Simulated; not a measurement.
One elementary step

Start structure (C3H8Si, singlet), relaxed at PBE0-D4/def2-TZVP:

```json
{"atom": "Si1", "x (Å)": "-1.1315", "y (Å)": "-0.0029", "z (Å)": "1.1703"}
{"atom": "C2", "x (Å)": "-0.2875", "y (Å)": "-1.4939", "z (Å)": "0.4259"}
{"atom": "H3", "x (Å)": "-1.8635", "y (Å)": "0.7703", "z (Å)": "0.1298"}
{"atom": "H4", "x (Å)": "-2.1100", "y (Å)": "-0.4090", "z (Å)": "2.2159"}
{"atom": "H5", "x (Å)": "-0.1386", "y (Å)": "0.9093", "z (Å)": "1.8024"}
{"atom": "C6", "x (Å)": "1.1523", "y (Å)": "1.7626", "z (Å)": "-1.2774"}
{"atom": "C7", "x (Å)": "1.7827", "y (Å)": "1.0473", "z (Å)": "-2.0014"}
{"atom": "H8", "x (Å)": "0.2491", "y (Å)": "-2.0588", "z (Å)": "1.1913"}
{"atom": "H9", "x (Å)": "-1.0168", "y (Å)": "-2.1597", "z (Å)": "-0.0410"}
{"atom": "H10", "x (Å)": "0.4283", "y (Å)": "-1.1773", "z (Å)": "-0.3352"}
{"atom": "H11", "x (Å)": "0.5909", "y (Å)": "2.3983", "z (Å)": "-0.6332"}
{"atom": "H12", "x (Å)": "2.3445", "y (Å)": "0.4141", "z (Å)": "-2.6474"}
```

The step: CH₆Si ([CH3][SiH3]) + C₂H₂ (C#C) → C₃H₈Si (CC=C[SiH3]); bonds formed: Si1–C6, C2–C7; bonds broken: Si1–C2. Program: an electronic-structure code. Basis: def2-TZVPP and def2-QZVPP. Cores are frozen in the correlated methods. Extrapolation: Hartree–Fock as exp(−7.88 √X), correlation as X^−2.97. Energies below are by CCSD(T) at an estimated basis limit (MP2 extrapolated from triple and quadruple zeta, plus CCSD(T) − MP2 in triple zeta).

Problem. What are the electronic barrier and the energy of the step, from the start structure to the end structure? (To be estimated.)

Solution. Computed: Barrier 72.84 kcal/mol; step energy -35.04 kcal/mol (downhill); reverse barrier, their difference, 107.88 kcal/mol. Barrier and step energy count from the start structure, the reverse barrier from the end structure.

The saddle point: One imaginary mode of 639i cm⁻¹.
```json
{"pair": "Si1–C6", "start (Å)": "3.78", "saddle (Å)": "1.99", "end (Å)": "1.86"}
{"pair": "C2–C7", "start (Å)": "4.08", "saddle (Å)": "2.11", "end (Å)": "1.49"}
{"pair": "Si1–C2", "start (Å)": "1.87", "saddle (Å)": "2.04", "end (Å)": "3.30"}
```

Zero-point energy (harmonic, PBE0-D4): ZPE is 55.53 kcal/mol at the start and 56.75 kcal/mol at the saddle, so the barrier goes from 72.84 to 74.07 kcal/mol.

The T1 diagnostic stays at or below 0.022.

Labels in which every atom is bracketed show which atoms are joined, not bond orders.

For scale, one of the runs: CCSD(T)/def2-TZVPP, 247 basis functions (an equivalent command: `dft run in.yaml --threads 4`). Hardware: 4 CPU threads, shared host. Wall time 95 s; peak host memory 5 GiB.
